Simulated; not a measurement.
`CO[SiH](F)N=C=O` + CH₄ → `CO[SiH](C)F` + `N=C=O`  (formal exchange of groups at the Si–N bond)

Computed with an electronic-structure code on PBE0-D4/def2-TZVP structures; ΔE is electronic, products minus reactants. CCSD(T)/CBS adds triple-zeta CCSD(T) − MP2 to the extrapolated MP2 energy (def2 sets, frozen cores). This one scheme is used for every species. Each species was taken in one conformer, which may not be the lowest.

```
          species  MP2/def2-TZVPP energy (Eh)
`CO[SiH](F)N=C=O`                  -672.29595
              CH₄                   -40.41206
    `CO[SiH](C)F`                  -544.25367
          `N=C=O`                  -168.41232
```

**Question.** Work out ΔE.

**Answer.** ΔE = (-544.25367) + (-168.41232) − (-672.29595) − (-40.41206) = 0.04202 Eh = +1.14 eV. CCSD(T)/CBS gives +1.10 eV.

Largest T1 diagnostic among the species: 0.018.

At CCSD(T), def2-SVP lies +0.03 eV from the extrapolated value and def2-TZVPP +0.00 eV. In def2-TZVPP, CCSD(T) changes the Hartree–Fock value by −0.18 eV (the triples alone add −0.02 eV) and MP2 changes it by −0.14 eV. Leaving LDA and LC-ωPBE aside and taking each functional with its dispersion term where it has one, the values, not all of them listed here, spread over 0.22 eV, from PBE-D4 to BHLYP-D4.

Wall times of runs on species here: PBE0-D4/def2-TZVP vibrational analysis (4 runs), 1.7 s to 2.8 min each. They ran on 2 to 4 threads of AMD EPYC 7R13 or Arm Neoverse V1 (where recorded), plus one NVIDIA H100 GPU for one of the runs. Some shared hosts and GPUs; development build.
